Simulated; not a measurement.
**Ligand exchange: BH(NH2)2 + Ga(NH2)3 → B(NH2)3 + GaH(NH2)2**

Species: BH(NH2)2, singlet; Ga(NH2)3, singlet; B(NH2)3, singlet; GaH(NH2)2, singlet. The partners trade H for NH2: B–H and Ga–NH2 bonds give way to B–NH2 and Ga–H.

Shapes, held fixed at every level: PBE0-D4/def2-TZVP. Programs: an electronic-structure code. Electronic energies: no zero-point or thermal term.

```tsv
level	kind	ΔE (kJ/mol)	less CCSD(T)/def2-TZVPP	core time (sum over the molecules)
HF/def2-TZVPP	Hartree–Fock	-43.0	-9.8	–
PBE-D4/def2-TZVPP	GGA	-38.7	-5.5	22 s
B3LYP-D4/def2-TZVPP	global hybrid	-39.7	-6.5	36 s
BHLYP-D4/def2-TZVPP	global hybrid	-41.9	-8.7	26 s
PBE0-D4/def2-TZVPP	global hybrid	-41.4	-8.2	26 s
MP2/def2-TZVPP	perturbation theory	-31.8	+1.4	–
CCSD(T)/def2-TZVPP	coupled cluster or CI	-33.2	0.0	3.4 min
```

The highest level, CCSD(T)/def2-TZVPP, gives ΔE = -33.2 kJ/mol; the levels span -43.0 to -31.8. The column of differences is taken from that level and isn't an error. No measured value is set beside it here. Relativity is left out for Ga. Outer-core shells of Ga are correlated, in sets that cover them unevenly. Core time is wall time times threads, on shared x86 and Arm servers, and rough.

Run times: 23 timed runs behind this (inputs of 8 to 10 atoms) took 1.4 to 81 s of wall time each (median 3 s), on 2 to 4 threads of AMD EPYC 7R13 (where recorded), plus one NVIDIA H100 GPU for 2 of the runs. Some hosts and some GPUs were shared, so the times are rough. The program was a development build.
